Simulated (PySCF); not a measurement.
These 4 structures share the formula C6H6O3. Computed with PBE0-D3(BJ)/def2-SVP geometry optimisation, gas phase in PySCF. Energies are electronic, without zero-point or thermal terms, for one conformer each. No frequencies were run at this level. Point groups hold within 0.08 Å.

Task: Rank from lowest to highest electronic energy at this level (kcal/mol).
A. `[CH3:1][O:2][C:3](=[O:4])[c:5]1[cH:6][cH:7][o:8][cH:9]1` with C1–O2–C3–O4 0°, O2–C3–C5–C6 0°
B. `[CH3:1][O:2][C:3](=[O:4])[c:5]1[cH:6][cH:7][cH:8][o:9]1` with C1–O2–C3–O4 -1°, O2–C3–C5–C6 -179°
C. `[CH3:1][O:2][c:3]1[cH:4][cH:5][c:6](=[O:7])[o:8][cH:9]1` with C1–O2–C3–C4 -179°
D. `[CH3:1][O:2][c:3]1[cH:4][cH:5][o:6][c:7](=[O:8])[cH:9]1` with C1–O2–C3–C4 180°

Result: A (0.0), B (0.6), D (3.5), C (12.7).

Neighbours under 2.5 kcal/mol apart (COC(=O)c1ccoc1 and COC(=O)c1ccco1) can change places with a better method, another conformer or zero-point energy.

```tsv
SMILES	E (Eh)	E rel (kcal/mol)	dipole (D)	point group	A, B, C (MHz)
COC(=O)c1ccoc1	-457.07308	0.0	1.97	Cs	4701, 1034, 852.2
COC(=O)c1ccco1	-457.07210	0.6	1.73	–	4587, 1095, 889.0
COc1ccoc(=O)c1	-457.06754	3.5	4.71	Cs	3125, 1301, 924.0
COc1ccc(=O)oc1	-457.05289	12.7	5.04	Cs	4900, 1054, 872.0
```

Run times: 4 timed runs behind this (PBE0-D3(BJ)/def2-SVP geometry optimisation; inputs of 15 atoms) took 49 s to 4 min of wall time each, on one thread of Arm Neoverse V2 or Intel Xeon at 2.5 GHz (where recorded). Some hosts were shared with other jobs, which can slow a run.
